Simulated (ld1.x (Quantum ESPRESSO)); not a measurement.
Ra: ultrasoft pseudisation with LDA (PZ), scalar-relativistic reference atom.

ld1.x (Quantum ESPRESSO) 7.5 input, shortened:

```
&input
   title='Ra', zed=88., rel=1, dft='PZ', iswitch=3,
   config='[Rn] 6d0 7s2 7p0'
 /
 &inputp
   pseudotype=3, tm=.true., lloc=-1, rcloc=3.80,
   nlcc=.false.,
   which_augfun='PSQ', rmatch_augfun=2.70
 /
6
7S  1  0   2.00   0.00  3.30  4.55  0.0
7S  1  0   0.00   1.40  3.30  4.55  0.0
6P  2  1   6.00   0.00  3.40  4.05  0.0
7P  3  1   0.00   0.00  3.40  4.05  0.0
6D  3  2   0.00   0.00  4.35  4.80  0.0
6D  3  2   0.00   1.00  4.35  4.80  0.0
 &test
   configts(1)='6p6 6d0 7s2 7p0'
 /
```

All-electron outer shells of the reference configuration (LDA (PZ), scalar-relativistic, ld1.x):

| shell | level (eV) | outermost node (bohr) | outermost maximum (bohr) |
| --- | --- | --- | --- |
| 5d | -69.25 | 0.46 | 0.88 |
| 6s | -35.18 | 0.86 | 1.51 |
| 6p | -16.70 | 0.98 | 1.84 |
| 7s | -3.42 | 1.99 | 4.00 |
| 6d | -1.44 | 1.22 | 3.03 |
| 7p | -1.06 | 2.56 | 5.74 |

(1) Does this generation succeed?

Answers

(1) No. ld1.x (Quantum ESPRESSO) 7.5 stopped with "chargeps: negative rho": the pseudo-density turned negative during the self-consistent test, most likely because a state had been found with a wrong node count and its wave set to zero before. Before that it printed "Warning: n=1, l=0 expected 0 nodes, found 1".

The run behind this lasted 0.23 s of wall time on one thread (processor not recorded).
